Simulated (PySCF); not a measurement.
Isomers of C6H11ClO2S, mass 182.017 u with the commonest isotopes. The calculation used PBE0/pcSseg-1 in PySCF (dipole) on a GFN2-xTB geometry, gas phase. One conformer each, none proved a minimum here; rigid rotors.

Question: Order these by dipole moment, largest first.
A. `[CH2:1]=[CH:2][CH2:3][C:4]([CH3:5])([CH3:6])[S:7](=[O:8])(=[O:9])[Cl:10]` with C1–C2–C3–C4 -115°, C2–C3–C4–C5 -62°, C3–C4–S7–O8 58°
B. `[O:1]=[S:2](=[O:3])([Cl:4])[CH:5]1[CH2:6][CH2:7][CH2:8][CH2:9][CH2:10]1` with O1–S2–C5–C6 -52°, S2–C5–C6–C7 -177°, C5–C6–C7–C8 56°, C6–C7–C8–C9 -58°, C7–C8–C9–C10 58°
C. `[CH2:1]=[CH:2][C@H:3]([CH2:4][CH3:5])[CH2:6][S:7](=[O:8])(=[O:9])[Cl:10]` with C1–C2–C3–C4 -111°, C2–C3–C4–C5 -69°, C2–C3–C6–S7 -179°, C3–C6–S7–O8 -93°

Answer: B (5.05 D), A (4.45 D), C (4.12 D).

Question: Order these by rotational constant C, largest first.
A. `[CH2:1]=[CH:2][C@H:3]([CH2:4][CH3:5])[CH2:6][S:7](=[O:8])(=[O:9])[Cl:10]` with C1–C2–C3–C4 -111°, C2–C3–C4–C5 -69°, C2–C3–C6–S7 -179°, C3–C6–S7–O8 -93°
B. `[O:1]=[S:2](=[O:3])([Cl:4])[CH:5]1[CH2:6][CH2:7][CH2:8][CH2:9][CH2:10]1` with O1–S2–C5–C6 -52°, S2–C5–C6–C7 -177°, C5–C6–C7–C8 56°, C6–C7–C8–C9 -58°, C7–C8–C9–C10 58°
C. `[CH2:1]=[CH:2][CH2:3][C:4]([CH3:5])([CH3:6])[S:7](=[O:8])(=[O:9])[Cl:10]` with C1–C2–C3–C4 -115°, C2–C3–C4–C5 -62°, C3–C4–S7–O8 58°

Answer: C (742.6 MHz), B (660.6 MHz), A (526.9 MHz).

Question: Order these by radius of gyration √(Σ m r²/M), largest first.
A. `[O:1]=[S:2](=[O:3])([Cl:4])[CH:5]1[CH2:6][CH2:7][CH2:8][CH2:9][CH2:10]1` with O1–S2–C5–C6 -52°, S2–C5–C6–C7 -177°, C5–C6–C7–C8 56°, C6–C7–C8–C9 -58°, C7–C8–C9–C10 58°
B. `[CH2:1]=[CH:2][C@@H:3]([CH3:4])[C@@H:5]([CH3:6])[S:7](=[O:8])(=[O:9])[Cl:10]` with C1–C2–C3–C4 132°, C2–C3–C5–C6 -57°, C3–C5–S7–O8 -87°
C. `[CH2:1]=[CH:2][CH2:3][C:4]([CH3:5])([CH3:6])[S:7](=[O:8])(=[O:9])[Cl:10]` with C1–C2–C3–C4 -115°, C2–C3–C4–C5 -62°, C3–C4–S7–O8 58°
D. `[CH2:1]=[CH:2][C@H:3]([CH2:4][CH3:5])[CH2:6][S:7](=[O:8])(=[O:9])[Cl:10]` with C1–C2–C3–C4 -111°, C2–C3–C4–C5 -69°, C2–C3–C6–S7 -179°, C3–C6–S7–O8 -93°

Answer: D (2.396 Å), A (2.230 Å), B (2.186 Å), C (2.086 Å).

```tsv
SMILES	point group	Ia (u·Å²)	Ib (u·Å²)	Ic (u·Å²)	κ	μa (D)	μb (D)	μc (D)
C=CCC(C)(C)S(=O)(=O)Cl	C1	330.07	573.99	680.58	-0.65	1.38	4.23	0.17
C=C[C@H](CC)CS(=O)(=O)Cl	C1	311.60	819.28	959.10	-0.84	3.34	1.63	1.76
O=S(=O)(Cl)C1CCCCC1	Cs	289.54	755.97	765.05	-0.99	5.03	0.01	0.48
C=C[C@@H](C)[C@@H](C)S(=O)(=O)Cl	C1	315.47	653.11	770.68	-0.75	2.84	3.33	0.10
```

Time and hardware: 4 timed runs behind this (PBE0/pcSseg-1 NMR shielding; inputs of 21 atoms) took 52 to 60 s of wall time each, on one thread of Arm Neoverse V1 or Arm Neoverse V2 (where recorded). Some hosts were shared with other jobs.
